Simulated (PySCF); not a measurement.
H$_{9}$Si$_{4}$, charge +1, singlet, geometry from GFN2-xTB (a state made from the parent by changing its charge); MP2/6-31G* run with PySCF.

PySCF was given this input:
```python
from pyscf import gto, scf, mp

mol = gto.Mole()
mol.atom = '''
    Si    2.83461385    1.25195353    0.15657898
    Si    0.53900013    1.02013921   -0.26201316
    Si   -0.49651089   -1.04956433    0.29799464
    Si   -2.78636479   -1.18456901   -0.18558529
    H     3.97886366    0.89278979   -0.69174894
    H     3.52868290    1.70097586    1.37080181
    H     0.06035323    2.22265767    0.45077226
    H     0.53083379    1.40513357   -1.68862991
    H     0.39831523   -1.99542199   -0.39136990
    H    -0.09362012   -1.18085375    1.70887554
    H    -3.46366779   -0.17295302    0.62514616
    H    -2.94569849   -0.87637514   -1.60702807
    H    -3.26439882   -2.52738476    0.12552856
'''
mol.basis = '6-31g*'
mol.charge = 1
mol.verbose = 4
mol.build()

mf = scf.RHF(mol)
mf.kernel()

pt = mp.MP2(mf)
pt.kernel()
print('E(MP2) = %.10f' % pt.e_tot)
```

It wrote (shortened):

```
PySCF version 2.14.0

[INPUT] verbose = 4
[INPUT] num. atoms = 13
[INPUT] num. electrons = 64
[INPUT] charge = 1
[INPUT] spin (= nelec alpha-beta = 2S) = 0
[INPUT] symmetry False subgroup None
[INPUT] Mole.unit = angstrom
[INPUT] Symbol           X                Y                Z      unit          X                Y                Z       unit  Magmom
[INPUT]  1 Si     2.834613850000   1.251953530000   0.156578980000 AA    5.356643845399   2.365849292382   0.295891389064 Bohr   0.0
[INPUT]  2 Si     0.539000130000   1.020139210000  -0.262013160000 AA    1.018562626805   1.927783715830  -0.495133113432 Bohr   0.0
[INPUT]  3 Si    -0.496510890000  -1.049564330000   0.297994640000 AA   -0.938269599964  -1.983389133813   0.563128256188 Bohr   0.0
[INPUT]  4 Si    -2.786364790000  -1.184569010000  -0.185585290000 AA   -5.265466336231  -2.238511004547  -0.350705370848 Bohr   0.0
[INPUT]  5 H      3.978863660000   0.892789790000  -0.691748940000 AA    7.518962604385   1.687128189908  -1.307216043558 Bohr   0.0
[INPUT]  6 H      3.528682900000   1.700975860000   1.370801810000 AA    6.668244261436   3.214378519897   2.590439991958 Bohr   0.0
[INPUT]  7 H      0.060353230000   2.222657670000   0.450772260000 AA    0.114051075433   4.200214264964   0.851836115951 Bohr   0.0
[INPUT]  8 H      0.530833790000   1.405133570000  -1.688629910000 AA    1.003130480765   2.655317615732  -3.191048055649 Bohr   0.0
[INPUT]  9 H      0.398315230000  -1.995421990000  -0.391369900000 AA    0.752706695943  -3.770801064035  -0.739581924398 Bohr   0.0
[INPUT] 10 H     -0.093620120000  -1.180853750000   1.708875540000 AA   -0.176916386549  -2.231490180666   3.229306751568 Bohr   0.0
[INPUT] 11 H     -3.463667790000  -0.172953020000   0.625146160000 AA   -6.545383509578  -0.326833840216   1.181355030224 Bohr   0.0
[INPUT] 12 H     -2.945698490000  -0.876375140000  -1.607028070000 AA   -5.566563391645  -1.656108996977  -3.036842926788 Bohr   0.0
[INPUT] 13 H     -3.264398820000  -2.527384760000   0.125528560000 AA   -6.168819731153  -4.776065007800   0.237214599211 Bohr   0.0

nuclear repulsion = 301.148494395781
number of shells = 50
number of NR pGTOs = 240
number of NR cGTOs = 90
basis = 6-31g*
ecp = {}

******** <class 'pyscf.scf.hf.RHF'> ********
method = RHF
initial guess = minao
damping factor = 0
level_shift factor = 0
DIIS = <class 'pyscf.scf.diis.CDIIS'>
diis_start_cycle = 1
diis_space = 8
diis_damp = 0
SCF conv_tol = 1e-09
SCF conv_tol_grad = None
SCF max_cycles = 50
direct_scf = True
direct_scf_tol = 1e-13
Set gradient conv threshold to 3.16228e-05
Initial guess from minao.
init E= -1160.37666514713
  HOMO = -0.280173416122694  LUMO = -0.0856007344275778  gap/eV = 5.29459
cycle= 1 E= -1160.49906258439  delta_E= -0.122  |g|= 0.396  |ddm|= 2.77
  HOMO = -0.569780085063561  LUMO = -0.264490724916961  gap/eV = 8.30735
cycle= 2 E= -1160.58479499641  delta_E= -0.0857  |g|= 0.0945  |ddm|= 0.768
  HOMO = -0.535659242946613  LUMO = -0.200506264794861  gap/eV = 9.11998
cycle= 3 E= -1160.59064417952  delta_E= -0.00585  |g|= 0.0289  |ddm|= 0.187
  HOMO = -0.543052667195736  LUMO = -0.203222781482898  gap/eV = 9.24724
cycle= 4 E= -1160.59135908645  delta_E= -0.000715  |g|= 0.00606  |ddm|= 0.0763
  HOMO = -0.544055077047713  LUMO = -0.204084396217968  gap/eV = 9.25107
cycle= 5 E= -1160.59139995481  delta_E= -4.09e-05  |g|= 0.00184  |ddm|= 0.0178
  HOMO = -0.544298044240058  LUMO = -0.204000636073161  gap/eV = 9.25996
cycle= 6 E= -1160.59140493572  delta_E= -4.98e-06  |g|= 0.000529  |ddm|= 0.00672
  HOMO = -0.544299811907486  LUMO = -0.20392821618721  gap/eV = 9.26198
cycle= 7 E= -1160.5914054131  delta_E= -4.77e-07  |g|= 0.000119  |ddm|= 0.00245
  HOMO = -0.544299302118196  LUMO = -0.203922844935585  gap/eV = 9.26212
cycle= 8 E= -1160.59140543804  delta_E= -2.49e-08  |g|= 3.72e-05  |ddm|= 0.000545
  HOMO = -0.544291509420818  LUMO = -0.203928767603089  gap/eV = 9.26174
cycle= 9 E= -1160.59140544043  delta_E= -2.39e-09  |g|= 1.27e-05  |ddm|= 0.000162
  HOMO = -0.544293349812286  LUMO = -0.20392884051849  gap/eV = 9.26179
cycle= 10 E= -1160.59140544074  delta_E= -3.03e-10  |g|= 4.95e-06  |ddm|= 5.22e-05
  HOMO = -0.544292438362289  LUMO = -0.203928949440643  gap/eV = 9.26176
Extra cycle  E= -1160.59140544077  delta_E= -3.71e-11  |g|= 2.78e-06  |ddm|= 1.23e-05
converged SCF energy = -1160.59140544077

******** <class 'pyscf.mp.mp2.RMP2'> ********
nocc = 32, nmo = 90
E(RMP2) = -1160.9161404512  E_corr = -0.32473501042381
E(SCS-RMP2) = -1160.93228850045  E_corr = -0.340883059676671
E_corr(same-spin) = -0.0563064840368094
E_corr(oppo-spin) = -0.268428526387001
E(MP2) = -1160.9161404512
```
